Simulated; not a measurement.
Reactions of `F[SiH2][CH](F)[SnH3]`.

Isolated molecules relaxed with PBE0-D4/def2-TZVP; ΔE leaves out vibrations. CCSD(T)/CBS is the MP2 limit (def2-TZVPP, def2-QZVPP) plus CCSD(T) − MP2 in def2-TZVPP, frozen cores. This one scheme is used for every species, atoms too. Open shells (•) are unrestricted, without spin–orbit coupling. Spin–orbit coupling would lower the free atoms: a little for C, F, Si; strongly for Sn. def2 core potentials past Kr. For Sn outer-core shells are correlated without core-valence functions, so the limit isn't a true one: a few kJ/mol of doubt a bond, and 10 to 20 or more in all where bonds break to atoms. Each species was taken in one conformer, which may not be the lowest.

| reaction | MP2/CBS(def2) (eV) | CCSD(T)/CBS(def2) (eV) |
| --- | --- | --- |
| `F[SiH2][CH](F)[SnH3]` + `CC[SiH3]` → `CC[SiH2][SiH2]F` + `F[CH2][SnH3]` | 0.08 | 0.03 |
| `F[SiH2][CH](F)[SnH3]` → `F[CH2][SnH3]` + `F[SiH]` | 2.22 | 2.05 |
| `F[SiH2][CH](F)[SnH3]` + H₂S → `F[SiH2]C(F)S` + `[SnH4]` | 0.18 | 0.17 |
| `F[SiH2][CH](F)[SnH3]` + `SS` → `F[SiH2]SS` + `F[CH2][SnH3]` | -0.80 | -0.73 |
| `F[SiH2][CH](F)[SnH3]` + `CCS` → `CC[S][SnH3]` + `FC[SiH2]F` | -0.90 | -0.85 |
| `F[SiH2][CH](F)[SnH3]` + H₂S → `[SH][SnH3]` + `FC[SiH2]F` | -0.89 | -0.86 |
| `F[SiH2][CH](F)[SnH3]` + NH₃ → `N[CH](F)[SnH3]` + `F[SiH3]` | 0.31 | 0.31 |
| `F[SiH2][CH](F)[SnH3]` + `N[SiH2][SiH3]` → `F[SiH2]N[SiH2][SiH3]` + `F[CH2][SnH3]` | -0.94 | -0.92 |
| `F[SiH2][CH](F)[SnH3]` → C• + 2 F• + 6 H• + Si• + Sn• | 36.27 | 36.05 |
| `F[SiH2][CH](F)[SnH3]` + H₂ → `F[CH2][SnH3]` + `F[SiH3]` | -0.21 | -0.25 |

Largest T1 diagnostic: 0.015, for `F[SiH]`.

Wall times of runs on species here (2 to 14 atoms): PBE0-D4/def2-TZVPP single point (20 runs), 0.05 to 7.5 s each; PBE0-D4/def2-TZVP vibrational analysis (13 runs), 0.15 s to 1.7 min each. They ran on 2 to 4 threads of various AMD EPYC, Arm Neoverse and Intel Xeon processors (where recorded). Some hosts were shared, so the times are rough. The program was a development build.
